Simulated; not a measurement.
**The HOMO–LUMO gap down a group: B to In**

One atom is swapped for its congeners: C2H5BCl2 (ethyldichloroborane) `CCB(Cl)Cl`; C2H5AlCl2 (ethylaluminum dichloride) `C[CH2][Al]([Cl])[Cl]`; C2H5Cl2In `C[CH2][In]([Cl])[Cl]`. The Ga member is missing. All are singlets with charge 0.

Shapes, held fixed at every level: PBE0-D4/def2-TZVP. Programs: an electronic-structure code. Values in eV.

```
                level  C2H5BCl2  C2H5AlCl2  C2H5Cl2In
    PBE-D4/def2-TZVPP      5.33       5.39       4.51
 r2SCAN-D4/def2-TZVPP      5.98       5.97       5.01
  BHLYP-D4/def2-TZVPP     10.12       9.43       8.41
r2SCAN0-D4/def2-TZVPP      8.10       7.80       6.89
   wB97X-V/def2-TZVPP     12.38      11.73      10.74
   wB97M-V/def2-TZVPP     12.06      11.28      10.33
```

At wB97M-V/def2-TZVPP the HOMO–LUMO gap falls at every step, from 12.06 to 10.33 eV. 5 of 6 levels show this order throughout; 5 agree on the largest and the smallest. For atoms past krypton def2 sets carry core potentials with scalar relativity. Orbital gaps aren't excitation energies, and the LUMO depends on the basis.

Run times: 18 timed runs behind this (inputs of 10 atoms) took 2.5 to 33 s of wall time each (median 8 s), on 2 to 4 threads of various AMD EPYC, Arm Neoverse and Intel Xeon processors. The hosts were shared, so the times are rough. The program was a development build.
